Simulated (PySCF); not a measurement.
## A survey of 29Si NMR shifts

[PySCF 2.14: GFN2-xTB geometry; shieldings: GIAO PBE0/pcSseg-1; one averaged value for each set of equivalent atoms; single conformer; no solvent; no relativistic terms]

Shieldings were converted by a linear fit to measured shifts: 29Si: δ = 279.94 − 0.822σ (rms 8.9 ppm, 72 shifts, 25.8 ppm with the 6 outliers that the fit left out vs TMS, solution or neat liquid). A few per cent of atoms miss by over 2 rms, more outside the fitted compound classes.

Problem. Give the 29Si shifts of `CCC[C@@H](F)[SiH2]O`, `C=C[Si@H](P)[Si](F)(F)F`, `C#C[C@@H](C)[Si@H](OC)[SiH2]P`, `C=N[C@H]1[SiH2][C@H](C#N)[SiH2]1`, `CO[SiH2]C(C)(C)F`, `C=N[SiH2][SiH2]/C=C\C#N`, `CN[SiH2]C#C[SiH2]C#N`, `N#C[C@@H]1C=C1N([SiH3])[SiH3]`, `C=N[C@H]1[SiH2][C@@H](C#N)[SiH2]1`.

Solution. 
```tsv
compound	environment	δ (ppm)
CCC[C@@H](F)[SiH2]O	silicon bonded to C, O, 2 H	-26.2
[CH2:1]=[CH:2][Si@H:3]([PH2:4])[Si:5]([F:6])([F:7])[F:8]	Si5: silicon bonded to 3 F, Si	-41.5
[CH2:1]=[CH:2][Si@H:3]([PH2:4])[Si:5]([F:6])([F:7])[F:8]	Si3: silicon bonded to C, P, Si, H	-57.5
[CH:1]#[C:2][C@@H:3]([CH3:4])[Si@H:5]([O:6][CH3:7])[SiH2:8][PH2:9]	Si5: silicon bonded to C, O, Si, H	-9.4
[CH:1]#[C:2][C@@H:3]([CH3:4])[Si@H:5]([O:6][CH3:7])[SiH2:8][PH2:9]	Si8: silicon bonded to P, Si, 2 H	-90.6
C=N[C@H]1[SiH2][C@H](C#N)[SiH2]1	silicon bonded to 2 C, 2 H, in a 4-membered ring (×2)	-26.2
CO[SiH2]C(C)(C)F	silicon bonded to C, O, 2 H	-23.0
[CH2:1]=[N:2][SiH2:3][SiH2:4]/[CH:5]=[CH:6]\[C:7]#[N:8]	Si3: silicon bonded to N, Si, 2 H	-52.6
[CH2:1]=[N:2][SiH2:3][SiH2:4]/[CH:5]=[CH:6]\[C:7]#[N:8]	Si4: silicon bonded to C, Si, 2 H	-78.8
[CH3:1][NH:2][SiH2:3][C:4]#[C:5][SiH2:6][C:7]#[N:8]	Si3: silicon bonded to C, N, 2 H	-55.0
[CH3:1][NH:2][SiH2:3][C:4]#[C:5][SiH2:6][C:7]#[N:8]	Si6: silicon bonded to 2 C, 2 H	-87.6
N#C[C@@H]1C=C1N([SiH3])[SiH3]	silicon bonded to N, 3 H (×2)	-44.4
C=N[C@H]1[SiH2][C@@H](C#N)[SiH2]1	silicon bonded to 2 C, 2 H, in a 4-membered ring (×2)	-26.7
```

Run times: 9 timed runs behind this (PBE0/pcSseg-1 NMR shielding; inputs of 14 to 22 atoms) needed 27 to 72 s of wall time each (median 59 s), on one thread of various Arm Neoverse and Intel Xeon processors. The hosts were shared with other jobs.
